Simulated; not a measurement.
Compare A (`OC1=NB1`) with its isomer B (`BOC#N`).

Calculated with an electronic-structure code (gas phase, PBE0-D4/def2-TZVP geometries, no zero-point term in ΔE). CBS: MP2 limit from def2 TZ/QZ plus the TZ coupled-cluster correction, frozen cores. Functionals use def2-TZVPP. B3LYP here is the variant with VWN-RPA as its local correlation; programs differ in this. One conformer a species, not always the lowest.

A:

```xyz
6

O    -0.826    0.462    1.288
C    -0.205    0.092    0.199
N     1.020   -0.279   -0.033
B     0.145   -0.255   -1.159
H    -0.195    0.431    2.025
H     0.062   -0.450   -2.320
```

B:

```xyz
6

B    -0.012    0.882   -0.465
O    -0.498   -0.406   -0.352
C    -0.078   -1.232    0.544
N     0.259   -2.012    1.322
H     0.829    1.251    0.292
H    -0.500    1.518   -1.340
```

Q: Which is lower in electronic energy at CCSD(T)/CBS, and by how much? (An estimate is asked.)

A: the program gave: B, by 12.9 kcal/mol.

Q: Give E(B) − E(A) in kcal/mol with B3LYP, ωB97M-V, B2PLYP, BLYP-D4, MP2/def2-TZVPP, r2SCAN-D4, CCSD(T)/def2-SVP. (An estimate is asked.)

A: The calculation gave: B3LYP -13.2, ωB97M-V -9.1, B2PLYP -14.5, BLYP-D4 -14.5, MP2/def2-TZVPP -14.3, r2SCAN-D4 -8.6, CCSD(T)/def2-SVP -15.4. None reverses the order clearly.

Q: Does the order hold for the free energy at 298.15 K (harmonic terms from PBE0-D4)? (Best estimate.)

A: The calculation gave: Yes: G(B) − G(A) = -14.7 kcal/mol, for one conformer each.

Largest T1 diagnostic: 0.016.

From r2SCAN to r2SCAN0 (25 % exact exchange), in def2-TZVPP and without D4, E(B) − E(A) moves by +1.1 kcal/mol. In def2-TZVPP, CCSD(T) changes the Hartree–Fock value by +3.3 kcal/mol (the triples alone add +0.5 kcal/mol) and MP2 changes it by +3.5 kcal/mol.

Wall-clock times of runs on species here (6 atoms): CCSD(T)/def2-SVP single point (2 runs), 0.9 to 1.3 s each; PBE0-D4/def2-TZVPP single point (2 runs), 1.2 to 1.6 s each; r2SCAN-D4/def2-TZVPP single point (2 runs), 2.3 to 3 s each; wB97M-V/def2-TZVPP single point (2 runs), 4.7 to 6.5 s each; PBE0-D4/def2-TZVP relaxation (2 runs), 13 to 15 s each; PBE0-D4/def2-TZVP vibrational analysis (2 runs), 36 to 47 s each. They ran on 2 threads of Arm Neoverse V1 or Arm Neoverse V2. The hosts were shared with other jobs. The program was a development build.
